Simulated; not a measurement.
Harmonic frequencies (cm⁻¹) at PBE0-D4/def2-TZVP from the program: 44, 99, 132, 138, 288, 366, 515, 587, 609, 727, 736, 778, 826, 1199, 1450, 1453, 3072, 3166, 3178, 3882, 3898.

Each molecule was computed in one conformer, which needn't be the lowest.

Q: Which molecule is it?
A. `[CH3][In]([OH])[OH]`
B. `[OH][In]([Cl])[O][SiH3]`
C. `[CH3][InH][SH]`
D. `[CH3][In]([F])[SeH]`

A: A.

Wall-clock times of runs on species here: PBE0-D4/def2-TZVP vibrational analysis (4 runs), 99 s to 4.5 min each. They ran on 2 to 4 threads of Arm Neoverse N1 (where recorded). Some shared hosts; development build.
